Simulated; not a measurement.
Complexes of Ag with 10 d electrons: r2SCAN-D4/def2-TZVP single points on relaxed structures, gas phase. Core potentials for Ag, no spin–orbit coupling. Binding counts from free atoms in the multiplicity of their measured ground term, without zero-point energy. Names give formal oxidation states. A dash marks a value that wasn't run or was left out as unsound. The structures are stationary points that may keep the symmetry of their start. Remarks come from the PBE and PBE0 runs and from stability tests at other levels; not every state was tested. HOMO above LUMO (over both spins in singlets and doublets, within one spin in higher multiplets; at PBE or PBE0), or a gap under 0.15 eV within one spin, warns that the state may not be the lowest or that an electron is smeared out.

Q: Estimate the order by vertical triplet (eV), lowest first.
A. Ag(CO)(CN) (AgC2NO) (singlet)
B. Ag(CO)(SiH3) (CH3AgOSi) (singlet)
C. Ag(CO)H (CHAgO) (singlet)
D. Ag(CO)Br (AgCBrO) (singlet)
E. Ag(CO)(SMe) (C2H3AgOS) (singlet)
F. Ag(CO)(SH) (CHAgOS) (singlet)
G. Ag(PH3)Cl (AgPH3Cl) (singlet)
H. Ag(NCMe)Cl (C2H3AgClN) (singlet)

A: E (2.89), B (3.13), F (3.48), C (3.58), A (4.23), D (4.38), H (4.97), G (5.13).

In full:

| species | atoms | state | geometry | HOMO (eV) | LUMO (eV) | gap (eV) | vertical IE (eV) | vertical triplet (eV) | binding per atom (eV) | point group (within 0.1 Å) | remarks |
| --- | --- | --- | --- | --- | --- | --- | --- | --- | --- | --- | --- |
| Ag(CO)(SMe) (C2H3AgOS) | 8 | singlet | PBE0-D4/def2-SVP | -5.05 | -3.14 | 1.91 | 7.76 | 2.89 | 3.90 | Cs | – |
| Ag(CO)H (CHAgO) | 4 | singlet | PBE0-D4/def2-TZVP | -6.03 | -3.10 | 2.93 | 9.15 | 3.58 | 3.64 | C∞v | – |
| Ag(PH3)Cl (AgPH3Cl) | 6 | singlet | PBE0-D4/def2-TZVP | -6.13 | -1.59 | 4.54 | 9.41 | 5.13 | 2.54 | C3v | gap within one spin near zero at PBE or PBE0 (+1 doublet), gap within one spin near zero at PBE or PBE0 (triplet) |
| Ag(CO)(SiH3) (CH3AgOSi) | 7 | singlet | PBE0-D4/def2-SVP | -5.82 | -3.31 | 2.51 | 8.48 | 3.13 | 3.46 | C3v | – |
| Ag(CO)(CN) (AgC2NO) | 5 | singlet | PBE0-D4/def2-SVP | -7.32 | -3.85 | 3.47 | 10.37 | 4.23 | 4.78 | C∞v | – |
| Ag(NCMe)Cl (C2H3AgClN) | 8 | singlet | PBE0-D4/def2-SVP | -5.70 | -1.71 | 3.99 | 8.96 | 4.97 | 3.90 | – | gap within one spin near zero at PBE or PBE0 (+1 doublet), gap within one spin near zero at PBE or PBE0 (triplet) |
| [Ag(NH3)2]+ (AgN2H6⁺) | 9 | singlet | PBE-D4/def2-TZVP | -11.14 | -5.55 | 5.59 | 14.72 | 5.12 | – | – | – |
| Ag(CO)(SH) (CHAgOS) | 5 | singlet | B3LYP-D4/def2-TZVP | -5.51 | -3.25 | 2.26 | 8.43 | 3.48 | 3.74 | – | – |
| Ag(CO)Br (AgCBrO) | 4 | singlet | PBE0-D4/def2-SVP | -6.48 | -3.42 | 3.06 | 9.62 | 4.38 | 3.87 | C∞v | gap within one spin near zero at PBE or PBE0 (+1 doublet), gap within one spin near zero at PBE or PBE0 (triplet) |

The gap (eV) runs from 1.91 (Ag(CO)(SMe)) to 5.59 ([Ag(NH3)2]+). The vertical IE (eV) runs from 7.76 (Ag(CO)(SMe)) to 14.72 ([Ag(NH3)2]+). The vertical triplet (eV) runs from 2.89 (Ag(CO)(SMe)) to 5.13 (Ag(PH3)Cl).

Wall times, where recorded: PBE0-D4/def2-TZVP single point (9 runs, 4 to 9 atoms), 0.65 to 2.3 s each on 2 to 4 threads; PBE-D4/def2-TZVP relaxation (9 atoms), 1.9 s on 4 threads; r2SCAN-D4/def2-TZVP single point (28 runs, 4 to 9 atoms), 1.3 to 44 s each on 2 to 4 threads; PBE0-D4/def2-TZVP relaxation (2 runs, 4 to 6 atoms), 3.7 to 9.5 s each on 4 threads; PBE0-D4/def2-SVP relaxation (5 runs, 4 to 8 atoms), 7 to 36 s each on 2 to 4 threads; B3LYP-D4/def2-TZVP relaxation (5 atoms), 12 s on 4 threads. They ran on various AMD EPYC and Arm Neoverse processors. Launch command of the longest: `dft run in.yaml --threads 4 --pin off --events-out ev --progress --plain --max-ram 3916MiB`. Each time covers all that its run computed. The hosts were shared, and the program was a development build.
